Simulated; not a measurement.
Reactions of C2H5FZn (`[CH3][Zn][CH2]F`).

Program: an electronic-structure code. Geometries: PBE0-D4/def2-TZVP. ΔE: electronic, gas phase. CBS: MP2 limit from def2 TZ/QZ plus the TZ coupled-cluster correction, frozen cores. This one scheme is used for every species. Functionals use def2-TZVPP. Triplets are unrestricted, without spin–orbit coupling. def2 core potentials past Kr. For Sn outer-core shells are correlated without core-valence functions, which leaves a few kJ/mol of doubt a bond. Scalar relativity is left out up to krypton. Each species was taken in one conformer, which may not be the lowest.

```tsv
reaction	B2PLYP (kcal/mol)	HF/CBS(def2) (kcal/mol)	CCSD/CBS(def2) (kcal/mol)	CCSD(T)/CBS(def2) (kcal/mol)
`[CH3][Zn][CH2]F` + `N[SiH](F)P` → `[CH3][Zn][PH2]` + `N[SiH](F)CF`	-12.7	-15.8	-13.3	-12.9
`[CH3][Zn][CH2]F` + `CCCC=O` → `[CH3][Zn][CH2]C=O` + `CCCF`	-14.0	-14.5	-13.1	-13.3
`[CH3][Zn][CH2]F` → `[CH]F` + `[CH3][ZnH]`	87.2	74.1	86.8	87.6
`[CH3][Zn][CH2]F` → `[CH3][Zn][F]` + `[CH2]` (triplet)	59.6	24.1	57.2	60.2
`[CH3][Zn][CH2]F` + `[NH2][Al]([OH])[SH]` → `C[NH][Al]([OH])[SH]` + `F[CH2][ZnH]`	17.7	14.3	18.1	18.4
`[CH3][Zn][CH2]F` + `N=COBN` → `[CH3][Zn][O]C=N` + `NBCF`	2.1	0.0	1.8	1.9
`[CH3][Zn][CH2]F` + `[OH][SnH3]` → `FC[O][SnH3]` + `[CH3][ZnH]`	0.0	-4.2	0.7	0.8
`[CH3][Zn][CH2]F` + `NBCCN` → `[NH2][Zn][CH2]F` + `CCCBN`	-14.0	-14.3	-14.7	-14.6
`[CH3][Zn][CH2]F` + H₂O → `[CH3][Zn][CH2]O` + H–F	3.1	5.5	2.6	2.2
```

Largest T1 diagnostic: 0.018, for `[CH]F`.

Wall times of runs on species here (2 to 15 atoms): PBE0-D4/def2-TZVPP single point (25 runs), 0.15 to 7 s each on 2 to 4 threads, plus one NVIDIA H100 GPU for one of the runs; PBE0-D4/def2-TZVP vibrational analysis (19 runs), 0.8 s to 10 min each on 2 to 4 threads. They ran on various AMD EPYC, Arm Neoverse and Intel Xeon processors (where recorded). Some hosts and some GPUs were shared, so the times are rough. The program was a development build.
